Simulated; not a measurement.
Harmonic frequencies (cm⁻¹) at PBE0-D4/def2-TZVP from the program: 35, 38, 71, 90, 154, 175, 187, 352, 370, 390, 537, 612, 647, 802, 869, 987, 990, 1055, 1078, 1224, 1410, 2190, 2424, 2596, 2674, 3092, 3158.

Each molecule was computed in one conformer, which needn't be the lowest.

Question: Which molecule is it?
A. `F[CH2][GaH][SnH3]`
B. `B/C=N\BO`
C. `C=N[SiH2]N`
D. `BC#[C][Zn][CH2][SeH]`

Answer: D.

Wall-clock times of runs on species here: PBE0-D4/def2-TZVP vibrational analysis (4 runs), 2.3 to 5.2 min each. They ran on 2 threads of various AMD EPYC, Arm Neoverse and Intel Xeon processors, plus one NVIDIA H100 GPU for one of the runs. Shared hosts and GPUs; development build.
